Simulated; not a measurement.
At+, configuration [Xe] 4f13.5 5d9.5 6s1.5 6p5.5 (fractional occupations, a model configuration).

Method: scalar-relativistic Kohn-Sham, PBE, spin-unpolarised, spherical densities, finite nucleus; Fermi nuclear charge, rms radius 5.5391 fm; computed with a radial shooting solver on a logarithmic mesh with Libxc functionals.

Energy parts (eV):
total: -621916.93
kinetic: 710023.20
electron-nucleus: -1556125.71
Hartree: 235337.94
exchange-correlation: -11152.37

Orbitals (lengths in bohr, moments of r in powers of bohr):
| orbital | occ. | eigenvalue (eV) | <r> | <1/r> |
|---|---|---|---|---|
| 1s | 2 | -95882.15 | 0.01529 | 107.2 |
| 2s | 2 | -17405.69 | 0.06432 | 25.21 |
| 2p | 6 | -14813.83 | 0.05883 | 21.86 |
| 3s | 2 | -4267.660 | 0.1659 | 9.337 |
| 3p | 6 | -3531.903 | 0.1685 | 8.373 |
| 3d | 10 | -2814.070 | 0.1528 | 7.833 |
| 4s | 2 | -1023.733 | 0.3629 | 4.046 |
| 4p | 6 | -782.2128 | 0.3877 | 3.620 |
| 4d | 10 | -512.9576 | 0.4052 | 3.265 |
| 4f | 13.5 | -218.7485 | 0.4146 | 2.899 |
| 5s | 2 | -204.9656 | 0.7828 | 1.757 |
| 5p | 6 | -134.3674 | 0.8845 | 1.518 |
| 5d | 9.5 | -55.3122 | 1.091 | 1.204 |
| 6s | 1.5 | -30.6326 | 1.859 | 0.6968 |
| 6p | 5.5 | -16.1639 | 2.357 | 0.5400 |

The highest occupied level is 6p at -16.164 eV. The density falls to 0.001 e/bohr^3 at r = 4.31 bohr. The electron density at the nucleus is 3.807e+06 e/bohr^3 (large components only). Summed over all electrons, <r^2> = 66.46 bohr^2, which gives a Langevin (diamagnetic) susceptibility term of -52.6 x 10^-6 cm^3/mol.

Run time: the calculation behind this took 0.17 s (wall time) on one thread (processor not recorded).
